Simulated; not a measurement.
The numbers below are computed, except where a source is named.
Exchange energies: the exact (Fock) value of the Kohn-Sham orbitals and density-functional approximations, as 100 (|E| - |E exact|)/|E exact|, negative where the magnitude is too small. Species: Au [Xe] 4f14 5d10 6s1; Mt4+ [Rn] 5f14 6d5; Am+ [Rn] 5f7 7s1; Sb [Kr] 4d10 5s2 5p3. Code: a radial shooting solver on a logarithmic mesh with Libxc functionals. Model: non-relativistic Kohn-Sham, PBE, spin-polarised, spherical densities, point nucleus. Every spin shell is full or empty, so the densities are truly spherical. Functionals are evaluated on that one density, not self-consistently.

\begin{tabular}{lrrrr}
functional & Au & Mt4+ & Am+ & Sb \\ \hline
exact (hartree) & -338.083 & -568.731 & -454.678 & -163.751 \\
LDA & -3.78 & -3.33 & -3.51 & -4.82 \\
B88 & +0.10 & +0.02 & +0.06 & +0.01 \\
PW91 & +0.09 & 0.00 & +0.05 & -0.02 \\
OPTX & +1.92 & +2.23 & +2.10 & +1.24 \\
WC & -0.59 & -0.57 & -0.57 & -0.86 \\
AM05 & -3.58 & -3.18 & -3.35 & -4.50 \\
G96 & +0.50 & +0.45 & +0.48 & +0.34 \\
EV93 & -0.47 & -0.60 & -0.55 & -0.32 \\
APBE & +0.29 & +0.15 & +0.22 & +0.30 \\
TPSS & -0.39 & -0.52 & -0.46 & -0.30 \\
revTPSS & -0.87 & -0.90 & -0.89 & -0.93 \\
SCAN & +0.08 & -0.05 & +0.02 & +0.16 \\
Tao-Mo & -0.80 & -0.85 & -0.82 & -0.82 \\
\end{tabular}

Timing: 4 timed runs behind this took 0.16 to 0.24 s of wall time each, on one thread (processor not recorded).
